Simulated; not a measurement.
Reactions of C5H12S, SMILES `CCC(C)(C)S`.

Computed with an electronic-structure code on PBE0-D4/def2-TZVP structures; ΔE is electronic, products minus reactants. CBS: MP2 limit from def2 TZ/QZ plus the TZ coupled-cluster correction, frozen cores. This one scheme is used for every species. Functionals use def2-TZVPP. Each species was taken in one conformer, which may not be the lowest.

| reaction | CCSD(T)/CBS(def2) (kJ/mol) |
| --- | --- |
| `CCC(C)(C)S` + `BOC=C` → `C=COBC` + `CCC(C)S` | ? |
| `CCC(C)(C)S` + `N=CO` → `C/N=C/O` + `CC(C)(C)S` | ? |
| `CCC(C)(C)S` + `N[SiH2]C=O` → `CN[SiH2]C=O` + `CCC(C)S` | 49 |
| `CCC(C)(C)S` + `[NH2][AlH2]` → `CC[NH][AlH2]` + `CC(C)S` | 44 |
| `CCC(C)(C)S` + `CCCO` → `CCCOCC` + `CC(C)S` | 40 |
| `CCC(C)(C)S` + H₂O → `CCC(C)(C)O` + H₂S | 27 |

**Question.** Fill in the missing values. (Best estimate.)

**Answer.** The program gave: `CCC(C)(C)S` + `BOC=C` → `C=COBC` + `CCC(C)S`: -32.7 kJ/mol; `CCC(C)(C)S` + `N=CO` → `C/N=C/O` + `CC(C)(C)S`: +23.7 kJ/mol.

Largest T1 diagnostic: 0.014, for `N[SiH2]C=O`.

Wall times of runs on species here: PBE0-D4/def2-TZVP vibrational analysis (12 runs), 0.8 s to 5.1 min each. They ran on 2 to 4 threads of various Arm Neoverse and Intel Xeon processors (where recorded). Some shared hosts; development build.
